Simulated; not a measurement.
The numbers below are computed, except where a source is named.
All-electron atom: the europium ion Eu6+ in [Kr] 4d10 4f4 5s1 5p6 (not the ground configuration).

Code: a radial shooting solver on a logarithmic mesh with Libxc functionals. Model: scalar-relativistic Kohn-Sham, BLYP, spin-polarised, spherical densities, finite nucleus; open shells are filled with parallel spins first (spin-orbit coupling, left out, can overturn this in heavy ions); Fermi nuclear charge, rms radius 5.1115 fm.

Energy parts (hartree):
total: -10834.6491
kinetic: 11607.2955
electron-nucleus: -26210.0055
Hartree: 4007.5368
exchange-correlation: -239.4760

Orbitals (lengths in bohr, moments of r in powers of bohr; r(90%) holds 90 % of the orbital's charge):
| orbital | occ. | eigenvalue (hartree) | r(90%) | <r^4> | <1/r> |
|---|---|---|---|---|---|
| 1s up | 1 | -1780.993 | 0.0403 | 1.225e-06 | 70.22 |
| 1s down | 1 | -1780.989 | 0.0403 | 1.225e-06 | 70.22 |
| 2s up | 1 | -295.4436 | 0.147 | 0.0001962 | 16.27 |
| 2s down | 1 | -295.4394 | 0.147 | 0.0001961 | 16.27 |
| 2p up | 3 | -263.6425 | 0.137 | 0.0001460 | 15.23 |
| 2p down | 3 | -263.6386 | 0.137 | 0.0001460 | 15.23 |
| 3s up | 1 | -67.88941 | 0.366 | 0.007656 | 5.960 |
| 3s down | 1 | -67.82221 | 0.366 | 0.007636 | 5.964 |
| 3p up | 3 | -57.99188 | 0.371 | 0.008017 | 5.611 |
| 3p down | 3 | -57.92499 | 0.371 | 0.007991 | 5.615 |
| 3d up | 5 | -44.73759 | 0.352 | 0.006439 | 5.324 |
| 3d down | 5 | -44.68530 | 0.352 | 0.006408 | 5.328 |
| 4s up | 1 | -16.34459 | 0.807 | 0.1845 | 2.525 |
| 4s down | 1 | -16.18843 | 0.807 | 0.1845 | 2.524 |
| 4p up | 3 | -13.06257 | 0.862 | 0.2384 | 2.328 |
| 4p down | 3 | -12.90800 | 0.862 | 0.2387 | 2.327 |
| 4d up | 5 | -8.48266 | 0.959 | 0.3605 | 2.063 |
| 4d down | 5 | -8.32935 | 0.960 | 0.3624 | 2.061 |
| 5s up | 1 | -4.56312 | 1.79 | 4.440 | 1.062 |
| 5s down | 0 | -4.45797 | 1.80 | 4.626 | 1.050 |
| 5p up | 3 | -3.63617 | 2.00 | 6.947 | 0.9416 |
| 5p down | 3 | -3.54905 | 2.03 | 7.323 | 0.9272 |
| 4f up | 4 | -3.47539 | 1.24 | 1.045 | 1.625 |
| 4f down | 0 | -3.32572 | 1.26 | 1.116 | 1.616 |

The highest occupied level is 4f up at -94.570 eV. The configuration is held as typed, so some empty levels lie below it. The electron density at the nucleus is 6.058e+05 e/bohr^3 (large components only). The density falls to 0.001 e/bohr^3 at r = 2.92 bohr. Summed over all electrons, <r^2> = 27.12 bohr^2, which gives a Langevin (diamagnetic) susceptibility term of -21.5 x 10^-6 cm^3/mol. The spin density at the nucleus is 334.3 e/bohr^3 (1s 1.1, 2s -0.3, 3s -10.0, 4s 2.2, 5s 341.3). Spin moment in Bohr magnetons: 5.

Timing: the run behind this took 0.31 s of wall time on one thread (processor not recorded).
